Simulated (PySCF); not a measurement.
C₂HF₂O₂ (SMILES O=C(O)[C](F)F), doublet, at a GFN2-xTB geometry.

Here is a job for PySCF.
```python
from pyscf import gto, scf, dft

mol = gto.Mole()
mol.atom = '''
    O     1.009084    1.501552    0.035435
    C     0.711607    0.326328    0.040603
    O     1.602559   -0.678309    0.121562
    C    -0.634841   -0.161430   -0.038988
    F    -1.680966    0.626445   -0.125696
    F    -0.969480   -1.433201   -0.034245
    H     2.500271   -0.314525    0.173805
'''
mol.basis = '6-31g'
mol.charge = 0
mol.spin = 1
mol.verbose = 4
mol.build()

mf = dft.UKS(mol)
mf.xc = 'tpss'
mf.kernel()
```

What is the computed Mulliken (on the basis functions themselves) charges in atom order (TPSS/6-31G in PySCF)?

O1 -0.37, C2 0.38, O3 -0.53, C4 0.54, F5 -0.21, F6 -0.21, H7 0.40

What dipole moment does TPSS/6-31G give?

1.53 D

What <S^2> does TPSS/6-31G give?

0.755

Predict the HOMO energy from TPSS/6-31G.

-5.49 eV

These values belong to the state on which the SCF converged, which isn't shown to be the lowest.
